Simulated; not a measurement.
Reaction (formal exchange of groups at a C–Si bond): `N#C[SiH](F)Cl` + `COCF` → `N#CCOCF` + `F[SiH2]Cl`

Isolated molecules relaxed with PBE0-D4/def2-TZVP; ΔE leaves out vibrations. CBS: MP2 limit from def2 TZ/QZ plus the TZ coupled-cluster correction, frozen cores. This one scheme is used for every species. Functionals use def2-TZVPP. One conformer a species, not always the lowest.

```json
{"level": "B2PLYP", "ΔE (kcal/mol)": "13.3"}
{"level": "MP2/CBS(def2)", "ΔE (kcal/mol)": "14.4"}
```

Question: What does CCSD(T)/CBS give? (An estimate is asked.)

Answer: the program gave: +13.8 kcal/mol. The listed levels differ from it by -0.5, 0.6 kcal/mol.

Largest T1 diagnostic among the species: 0.013.

In def2-TZVPP, CCSD(T) changes the Hartree–Fock value by +1.4 kcal/mol (the triples alone add +0.3 kcal/mol) and MP2 changes it by +2.1 kcal/mol.

CCSD(T)/CBS has its own doubt, a few kJ/mol and more with outer-core shells, so smaller differences from it don't rank the levels.

Wall times of runs on species here: PBE0-D4/def2-TZVP vibrational analysis (3 runs), 21 to 75 s each. They ran on 2 to 4 threads of AMD EPYC 7R13 or Arm Neoverse V1 (where recorded). Some shared hosts; development build.
